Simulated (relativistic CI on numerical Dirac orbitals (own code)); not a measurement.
# Bk²⁰⁺: computed level list

Method of calculation: Dirac-Coulomb-Breit CI, separate exchange-only KLI orbitals for each configuration, model QED (radiative potential, 1s self-energy scaled to tabulated hydrogen-like ionisation energies), unscaled Slater integrals (own radial code, finite nucleus).

Configurations in the expansion (outside the closed core [Kr] 4d10 4f14): 5s²5p⁶5d⁹, 5s²5p⁶5d⁸5f, 5s²5p⁵5d¹⁰, 5s²5p⁶5d⁸6s, 5s²5p⁶5d⁸5g, 5s5p⁶5d¹⁰, 5s²5p⁶5d⁸6p, 5s²5p⁵5d⁹5f, 5s²5p⁶5d⁷5f6s, 5s²5p⁶5d⁷6s6p, 5s²5p⁶5d⁸6d, 5s²5p⁵5d⁹5g, 5s5p⁶5d⁹5f, 5s²5p⁵5d⁹6s, 5s²5p⁶5d⁷6s², 5s²5p⁶5d⁶5f6s², 5s²5p⁶5d⁶5g6s², 5s²5p⁶5d⁶6s²6p. Double excitations out of closed p, d and f shells are left out; levels of such configurations are missing from the list, as are those of other unlisted configurations, and high levels can miss mixing partners.

The lowest level is 5s²5p⁶5d⁹ ²D5/2, with 100 % of that term; Hund's rules for 5s²5p⁶5d⁹ give ²D with J = 5/2, in agreement.

```tsv
No.	Configuration	Term	J	E (eV)	%	Landé g	Lifetime (s)
1	5s²5p⁶5d⁹	²D	5/2	0.000	100	1.198	
2	5s²5p⁶5d⁹	²D	3/2	13.684	100	0.797	4.62e-05
3	5d⁸(3F)6s	⁴F	9/2	117.823	89	1.307	1.64e-06
4	5d⁸(3F)6s	²F	7/2	119.509	58	1.135	9.32e-08
5	5d⁸(1D)6s	²D	5/2	120.469	46	1.357	2.78e-07
6	5d⁸(1D)6s	²D	3/2	121.224	52	0.979	1.14e-07
7	5d⁸(1S)6s	²S	1/2	125.513	44	2.120	1.59e-07
8	5s²5p⁵5d¹⁰	²P°	3/2	125.794	68	1.362	4.15e-10
9	5d⁸(3F)5f	⁴F°	5/2	129.723	30	1.154	5.29e-09
10	5d⁸(3F)5f	⁴F°	7/2	130.341	50	1.209	1.61e-09
11	5d⁸(3F)5f	⁴D°	3/2	131.092	28	1.323	7.99e-10
12	5d⁸(3F)6s	⁴F	7/2	131.404	70	1.204	1.43e-07
13	5d⁸(3F)6s	⁴F	5/2	131.593	73	1.025	2.71e-07
14	5d⁸(3F)5f	⁴F°	9/2	132.037	44	1.208	5.39e-07
15	5d⁸(3F)5f	⁴I°	13/2	132.217	38	1.084	
16	5d⁸(1D)5f	²F°	5/2	132.266	37	1.142	3.18e-10
17	5d⁸(3F)5f	⁴H°	11/2	133.140	43	1.135	1.44e-05
18	5d⁸(3F)5f	⁴I°	15/2	133.434	86	1.180	7.60e-02
19	5d⁸(3P)6s	⁴P	3/2	133.686	67	1.367	6.43e-07
20	5d⁸(1G)5f	²P°	1/2	133.800	46	1.260	1.09e-09
21	5d⁸(3P)6s	⁴P	5/2	133.889	43	1.244	1.03e-07
22	5d⁸(3F)5f	⁴D°	7/2	133.953	36	1.199	2.63e-09
23	5d⁸(3F)5f	²G°	9/2	134.414	49	1.085	3.11e-06
24	5d⁸(1D)5f	²D°	3/2	134.563	47	0.980	2.48e-10
25	5d⁸(3F)5f	⁴H°	13/2	134.628	68	1.176	2.32e-02
26	5d⁸(3P)6s	²P	3/2	135.126	57	1.267	7.03e-08
27	5d⁸(1G)6s	²G	9/2	135.349	89	1.134	1.24e-07
28	5d⁸(1G)6s	²G	7/2	135.686	85	0.925	1.22e-07
29	5d⁸(3P)6s	²P	1/2	135.863	69	1.275	6.00e-08
30	5d⁸(1D)5f	²H°	9/2	135.933	29	1.046	7.55e-07
```

Energies count from the lowest computed level; ° marks odd parity; lifetimes are radiative, by E1, M1, E2, M2, E3 decay to levels of this space only; some are left blank where a channel outside the calculation adds to the decay or the decay crosses a small, uncertain gap. Percentages are summed over parent terms; the parents shown are those of the largest component, closed shells are left out there.

The mean weight of the leading LS term, summed over parents, in these 30 levels is 58 %, and that of the leading jj configuration (from the same eigenvectors) 91 %, so jj coupling describes them better and the LS labels are nominal.

At this charge energies of transitions that change n are usually good to better than 1 %, and those within a shell (Δn = 0) to a few per cent.

LS names give the leading component of a level, which can be under half, so a name can repeat, a term be missing and a line seem to break the LS rules.

The calculation behind this took 1.7 s on one thread of Intel Xeon 6975P-C (Granite Rapids). The host was shared with other jobs.
